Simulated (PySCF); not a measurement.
Screening by computed properties: pick the candidate that meets the target.

Each SMILES stands for a single optimised conformer of the isolated species, non-relativistic unless stated. Electronic properties by PySCF.

Dipoles, sizes and rotational constants follow the conformer. The torsions of the flexible species, by atom-mapped SMILES:
- `[CH2:1]=[CH:2]/[CH:3]=[CH:4]\[CH:5]=[C:6]([F:7])[F:8]`: C1–C2–C3–C4 180°, C3–C4–C5–C6 180°
- `[SiH3:1][NH:2][GeH2:3][c:4]1[cH:5][cH:6][n:7][cH:8][cH:9]1`: Si1–N2–Ge3–C4 71°, N2–Ge3–C4–C5 -83°
- `[CH2:1]=[CH:2]/[C:3]([F:4])=[C:5](\[F:6])[CH:7]=[CH2:8]`: C1–C2–C3–F4 0°, C3–C5–C7–C8 180°
- `[CH:1]#[C:2][SiH2:3][O:4][SiH2:5][O:6][SiH3:7]`: C2–Si3–O4–Si5 3°, Si3–O4–Si5–O6 -48°, O4–Si5–O6–Si7 -12°
- `[F:1]/[CH:2]=[C:3]1[CH:4]=[C:5]\1[CH2:6][CH2:7][F:8]`: C4–C5–C6–C7 7°, C5–C6–C7–F8 -59°
- `[F:1][P:2]([F:3])[PH:4][SiH3:5]`: F1–P2–P4–Si5 143°

Question: Wanted: vertical ionisation energy below 8.25 eV (ΔSCF CAM-B3LYP/def2-SVPD) and dipole moment above 2.6 D (CAM-B3LYP/def2-SVPD), at PBE0-D3(BJ)/def2-SVP geometries. Which candidate meets both?
A. `C=C/C(F)=C(\F)C=C`
B. `C=C/C=C\C=C(F)F`
C. `C#C[SiH2]O[SiH2]O[SiH3]`
D. `FC1=C(F)CCC=C1`
E. `F/C=C1C=C\1CCF`
F. `c1c[c](ccn1)[GeH2][NH][SiH3]`

Answer: E. Computed values:
```
                     species  vertical ionisation energy  dipole moment
              F/C=C1C=C\1CCF                     7.95 eV         4.11 D
             C=C/C=C\C=C(F)F                     8.19 eV         1.19 D
           C=C/C(F)=C(\F)C=C                     8.30 eV         0.00 D
              FC1=C(F)CCC=C1                     8.41 eV         3.14 D
c1c[c](ccn1)[GeH2][NH][SiH3]                     9.17 eV         2.05 D
     C#C[SiH2]O[SiH2]O[SiH3]                    10.47 eV         1.02 D
```

Question: Wanted: smallest rotational constant below 1 GHz (PBE0-D3(BJ)/def2-SVP) and lowest singlet excitation below 5.4 eV (TDDFT CAM-B3LYP/def2-SVPD), at PBE0-D3(BJ)/def2-SVP geometries. Which candidate meets both?
A. `[H][Ge]([H])([Cl])[Cl]`
B. `FC1=C(F)CCC=C1`
C. `C#C[SiH2]O[SiH2]O[SiH3]`
D. `C#Cc1ccc[se]1`
E. `C=C/C=C\C=C(F)F`

Answer: E. Computed values:
| species | smallest rotational constant | lowest singlet excitation |
| --- | --- | --- |
| C=C/C=C\C=C(F)F | 0.700 GHz | 4.94 eV |
| C#C[SiH2]O[SiH2]O[SiH3] | 0.808 GHz | 5.83 eV |
| C#Cc1ccc[se]1 | 1.103 GHz | 4.64 eV |
| FC1=C(F)CCC=C1 | 1.274 GHz | 4.78 eV |
| [H][Ge]([H])([Cl])[Cl] | 1.850 GHz | 6.81 eV |

Question: Wanted: lowest triplet excitation (Tamm–Dancoff) between 2.9 eV and 4.5 eV (TDA CAM-B3LYP/def2-SVPD) and electronic spatial extent ⟨r²⟩ about the centre of nuclear charge above 1300 bohr² (CAM-B3LYP/def2-SVPD), at PBE0-D3(BJ)/def2-SVP geometries. Which candidate meets both?
A. `C#Cc1ccc[se]1`
B. `C=C/C=C\C=C(F)F`
C. `C#C[SiH2]O[SiH2]O[SiH3]`
D. `[SiH3][NH][GeH2][c]1ccncc1`
E. `FC1=C(F)CCC=C1`
F. `C=C/C(F)=C(\F)C=C`
G. `[Cl][GeH2][Cl]`

Answer: D. Computed values:
```
                   species  lowest triplet excitation (Tamm–Dancoff)  electronic spatial extent ⟨r²⟩ about the centre of nuclear charge
         C=C/C(F)=C(\F)C=C                                   2.36 eV                                                         1117 bohr²
           C=C/C=C\C=C(F)F                                   2.57 eV                                                         1475 bohr²
            FC1=C(F)CCC=C1                                   2.81 eV                                                          882 bohr²
             C#Cc1ccc[se]1                                   2.98 eV                                                          990 bohr²
[SiH3][NH][GeH2][c]1ccncc1                                   4.12 eV                                                         2296 bohr²
   C#C[SiH2]O[SiH2]O[SiH3]                                   4.87 eV                                                         1491 bohr²
            [Cl][GeH2][Cl]                                   6.26 eV                                                          588 bohr²
```

Question: Wanted: HOMO–LUMO gap above 8.5 eV (CAM-B3LYP/def2-SVPD) and static isotropic polarisability below 64 au (CAM-B3LYP/def2-SVPD), at PBE0-D3(BJ)/def2-SVP geometries. Which candidate meets both?
A. `[GeH2]([Cl])[Cl]`
B. `[SiH3][NH][GeH2][C]1=CC=NC=C1`
C. `FP(F)P[SiH3]`
D. `FC1=C(CCC=C1)F`
E. `C#Cc1ccc[se]1`
F. `C=C/C(F)=C(\F)C=C`
G. `C=C/C=C\C=C(F)F`

Answer: A. Computed values:
| species | HOMO–LUMO gap | static isotropic polarisability |
| --- | --- | --- |
| C=C/C(F)=C(\F)C=C | 6.78 eV | 92.9 au |
| C=C/C=C\C=C(F)F | 7.08 eV | 89.8 au |
| C#Cc1ccc[se]1 | 7.36 eV | 96.3 au |
| FC1=C(CCC=C1)F | 7.71 eV | 69.3 au |
| [SiH3][NH][GeH2][C]1=CC=NC=C1 | 8.37 eV | 126.0 au |
| FP(F)P[SiH3] | 8.59 eV | 83.1 au |
| [GeH2]([Cl])[Cl] | 10.34 eV | 58.2 au |

Wall-clock times: PBE0-D3(BJ)/def2-SVP geometry optimisation (5 runs, 5 to 15 atoms), 7.5 s to 7.7 min each; TDDFT CAM-B3LYP/def2-SVPD (9 runs, 5 to 19 atoms), 7.8 s to 30 min each. They ran on one thread of various Arm Neoverse and Intel Xeon processors (where recorded). Each time covers all that its run computed. Some hosts were shared with other jobs.
